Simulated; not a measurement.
Geometry (Å), basis def2-TZVPD:
```xyz
3

Na    -0.94534    -0.37410    -0.72509
O      1.15904     0.34829     0.88123
H      1.12642     1.32881     0.92615
```

Output of a run of the program:

```
WARN dft: RAYON_NUM_THREADS=1 ignored (pool sized by the plan → 1); use --threads N
Functional definition: r2SCAN
integrals: 0.02 GiB planned
553 factors; their error is unknown
mean field: 0.24 GiB planned
mean field evaluation 1: about -6474.0979 eV, gradient 2.1e1 eV
mean field evaluation 2: about -6471.5051 eV, gradient 3.4e1 eV
mean field evaluation 4: about -6475.7717 eV, gradient 5.4e-1 eV
mean field evaluation 8: about -6475.7617 eV, gradient 1.4e-2 eV
mean field evaluation 16: about -6475.7617 eV, gradient 2.8e-5 eV
mean field -6475.76169969 eV, -237.9798530348 hartree, gradient 6.3e-6 eV, S^2 2.003794; 1 other end points of the search recorded, 0 dependent functions left out
the calculation of the forces begins
reference -6475.76174474 eV, -237.9798546901 hartree; 11, 9 occupied and 73, 75 virtual orbitals, 553 factors
Total energy: -6475.76174474 eV, -237.9798546901 hartree
Atom 0 at    -0.945337    -0.374105    -0.725090 Å, force     0.073503     0.025968     0.056159 eV/Å
Atom 1 at     1.159036     0.348293     0.881230 Å, force    -0.072919     0.003925    -0.053622 eV/Å
Atom 2 at     1.126419     1.328814     0.926153 Å, force    -0.000584    -0.029893    -0.002536 eV/Å
Dipole moment:     0.239942     0.218695     0.192751 e Å
```

Q: Write an input that produces this run.

A: One answer among several that fit: 
Input:
```yaml
crystal:
  periodic: [false, false, false]
  atoms:
    - {symbol: Na, position_ang: [-0.94533733, -0.37410491, -0.72509004]}
    - {symbol: O, position_ang: [1.15903644, 0.34829250, 0.88122968]}
    - {symbol: H, position_ang: [1.12641913, 1.32881402, 0.92615296]}
basis:
  gaussian:
    orbitals: def2-TZVPD
hamiltonian:
  xc: {name: r2SCAN}
magnetization: {spin_polarized: true, initial_magnetization: 2}
output: {forces: true}
```
